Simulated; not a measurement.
The gradient vanishes at this geometry of [AsH4]+.

```xyz
5

As     0.0000     0.0000     0.0000
H     -0.4293    -0.7436     1.2143
H     -0.4293    -0.7436    -1.2143
H      1.4810     0.1365     0.0000
H     -0.6223     1.3508     0.0000
```
Charge +1, spin multiplicity 1.

Problem. A frequency calculation with frozen-core CCSD(T)/def2-TZVP, restricted as run follows. What does it show?

Solution. Minimum. Modes (cm⁻¹): 877, 877, 877, 1025, 1025, 2388 (the lowest ones).
